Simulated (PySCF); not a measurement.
One group Y is varied and pulled off as a radical: Y-Sn(OCH3)3. Gas-phase values, no solvent. Each species was relaxed from one start; no search for lower structures was made at this level. In the def2 sets, heavy atoms carry core potentials. Strings in code marks are SMILES.

The four lowest singlet excitations (Tamm–Dancoff). Calculation: CAM-B3LYP-D3(BJ)/def2-SVP // PBE0-D3(BJ)/def2-SVP run with PySCF 2.14.0. Excitations are Tamm–Dancoff values on a coarser integration grid. The basis has no diffuse functions, so Rydberg states are missing or too high.

| state | energy (eV) | wavelength (nm) | oscillator strength |
|---|---|---|---|
| S1 | 5.72 | 217 | 0.027 |
| S2 | 5.81 | 213 | 0.041 |
| S3 | 5.97 | 208 | 0.033 |
| S4 | 6.49 | 191 | 0.055 |

Problem. Identify which member gives these states.
A. `C[O][Sn]([O]C)([O]C)[C](F)(F)F`
B. `C=C[CH2][Sn]([O]C)([O]C)[O]C`
C. `C[O][Sn]([CH2]c1ccccc1)([O]C)[O]C`
D. `C[O][Sn]([O]C)([O]C)[CH]1CCCC1`

Solution. D, `C[O][Sn]([O]C)([O]C)[CH]1CCCC1`
